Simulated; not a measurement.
# Ligand exchange: In(CH3)(OH)2 + C2H2O → In(OH)3 + C3H4

Species: In(CH3)(OH)2, singlet; C2H2O (ethynol) `C#CO`, singlet; In(OH)3, singlet; C3H4 `C#CC`, singlet. The partners trade CH3 for OH: In–CH3 and C–OH bonds give way to In–OH and C–CH3.

Shapes, held fixed at every level: PBE0-D4/def2-TZVP. Flexible molecules stand in one conformer, not always the lowest. Programs: an electronic-structure code. The zero-point and thermal change to 298 K, harmonic and unscaled (PBE0-D4/def2-TZVP), is +2.1 kJ/mol.

```
              level                   kind  ΔH(298 K) (kJ/mol)  less CCSD(T)/def2-TZVPP
      HF/def2-TZVPP           Hartree–Fock              -108.7                     -5.9
B3LYP-D4/def2-TZVPP          global hybrid               -97.2                     +5.6
  B2PLYP/def2-TZVPP          double hybrid              -103.6                     -0.8
     MP2/def2-TZVPP    perturbation theory              -106.3                     -3.5
   CCSD(T)/def2-SVP  coupled cluster or CI               -98.6                     +4.2
      CCSD/def2-SVP  coupled cluster or CI               -99.6                     +3.2
 CCSD(T)/def2-TZVPP  coupled cluster or CI              -102.8                      0.0
```

The highest level, CCSD(T)/def2-TZVPP, gives ΔH(298 K) = -102.8 kJ/mol; the levels span -108.7 to -97.2. The column of differences is taken from that level and isn't an error. No measured value is set beside it here. For atoms past krypton def2 sets carry core potentials with scalar relativity. Outer-core shells of In are correlated, in sets that cover them unevenly.

Cost: 20 timed runs behind this (inputs of 5 to 9 atoms) needed 0.3 s to 4.6 min of wall time each (median 5.2 s), on 2 to 4 threads of Arm Neoverse V1 or Arm Neoverse V2 (where recorded), plus one NVIDIA H100 GPU for one of the runs. Some hosts and some GPUs were shared with other jobs. The program was a development build.
